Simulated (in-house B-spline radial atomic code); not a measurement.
Db³⁺: [Ne] 3s2 (3p1/2)1 (3p3/2)4 3d10 4s2 4p6 4d10 4f14 5s2 5p6 5d10 5f14 6s2 6p6 6d2 7s1 (with a hole in an inner shell)

Computed with an all-electron radial atomic-structure program (B-spline basis): Dirac-Hartree-Fock, average of the jj configuration, Fermi nucleus of rms radius 5.95995 fm.

Effective charges: Z_r = [3n² - l(l+1)]/(2<r>) from the radius, Z_e = n√(-2ε) from the energy, and Slater's rules. Values are occupation-weighted means over j. An effective charge above Z reflects the relativistic contraction of the inner shells.

```tsv
shell	electrons	ε (eV)	<r> (bohr)	Z_r	Z_e	Slater
1s	2	-162300	0.01106	135.65	109.22	104.70
2s	2	-32339	0.04542	132.09	97.51	100.85
2p	6	-26279	0.04404	113.53	87.90	100.85
3s	2	-8666.6	0.1191	113.34	75.72	94.10
3p	5	-6753.4	0.1281	97.60	66.84	94.10
3d	10	-5478	0.1168	89.87	60.20	84.85
4s	2	-2473.1	0.2554	93.98	53.93	78.10
4p	6	-1907	0.2775	82.89	47.36	78.10
4d	10	-1339	0.2891	72.64	39.68	66.85
4f	14	-837.29	0.2759	65.23	31.38	55.45
5s	2	-641.58	0.515	72.81	34.33	48.35
5p	6	-451.84	0.58	62.93	28.81	48.35
5d	10	-249.93	0.6679	51.65	21.43	34.85
6s	2	-133.13	1.104	48.91	18.77	16.35
6p	6	-81.137	1.348	39.32	14.65	16.35
5f	14	-72.318	0.8509	37.02	11.53	23.45
6d	2	-35.46	1.948	26.19	9.69	5.65
7s	1	-33.23	2.621	28.04	10.94	5.50
```

The least bound orbital is 7s1/2 at -33.23 eV, and it is also the most diffuse (<r> = 2.621 bohr). The part-filled 3p shell lies below the filled 5f shell in orbital energy.

For the 1s electron the small component carries 17.5 % of the norm, the zero-frequency Breit interaction raises the level by 812.6 eV, self-energy by 616.5 eV, and vacuum polarisation lowers it by 191.1 eV.

The calculation behind this took 2.2 s (wall time) on one thread (processor not recorded).
